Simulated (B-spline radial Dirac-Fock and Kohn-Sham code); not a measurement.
Calculated with a radial B-spline solver, using Dirac-Fock densities.

Q: This computed X-ray form factor belongs to an atom or ion in its tabulated ground configuration. Which?

| sin θ/λ (Å⁻¹) | f₀ |
| --- | --- |
| 0.2 | 47.245 |
| 0.25 | 45.811 |
| 0.3 | 44.161 |
| 0.4 | 40.423 |
| 0.6 | 32.541 |
| 1.6 | 14.754 |
| 1.8 | 13.315 |
| 2 | 11.931 |
| 2.5 | 8.881 |

A: Tb¹⁵⁺, with 50 electrons in [Kr] 4d10 4f4. f₀ tends to the number of electrons as s goes to zero, which the first rows give only roughly, and the rate of fall reflects the nuclear charge, 65.

Q: This computed X-ray form factor belongs to an atom or ion in its tabulated ground configuration. Which?

```
sin θ/λ (Å⁻¹)      f₀
         0.05  11.953
          0.2  11.300
          0.3  10.564
          0.7   7.454
          0.9   6.272
          1.6   3.207
          1.8   2.648
            4   1.051
            5   0.828
```

A: Ti¹⁰⁺, with 12 electrons in [Ne] 3s2. f₀ tends to the number of electrons as s goes to zero, which the first rows give only roughly, and the rate of fall reflects the nuclear charge, 22.

Q: This computed X-ray form factor belongs to an atom or ion in its tabulated ground configuration. Which?

```csv
sin θ/λ (Å⁻¹),f₀
0.1,56.433
0.14,55.897
0.17,55.386
0.21,54.566
0.25,53.600
0.43,47.832
1.29,21.064
1.87,15.252
2.7,10.745
```

A: Ir²⁰⁺, with 57 electrons in [Kr] 4d10 4f11. f₀ tends to the number of electrons as s goes to zero, which the first rows give only roughly, and the rate of fall reflects the nuclear charge, 77.

Q: This computed X-ray form factor belongs to an atom or ion in its tabulated ground configuration. Which?

```
sin θ/λ (Å⁻¹)      f₀
         0.07  42.771
         0.11  42.438
         0.22  40.828
         0.28  39.578
         0.54  32.448
         1.05  20.357
          1.3  17.169
         2.54   8.427
         3.95   4.886
```

A: Gd²¹⁺, with 43 electrons in [Kr] 4d7. f₀ tends to the number of electrons as s goes to zero, which the first rows give only roughly, and the rate of fall reflects the nuclear charge, 64.

Q: This computed X-ray form factor belongs to an atom or ion in its tabulated ground configuration. Which?

```
sin θ/λ (Å⁻¹)      f₀
         0.05  39.963
         0.25  39.087
          0.4  37.733
          0.6  35.202
          0.9  30.536
          1.1  27.330
          3.5   9.471
            5   5.746
            6   4.788
```

A: Fr⁴⁷⁺, with 40 electrons in [Kr] 4d4. f₀ tends to the number of electrons as s goes to zero, which the first rows give only roughly, and the rate of fall reflects the nuclear charge, 87.
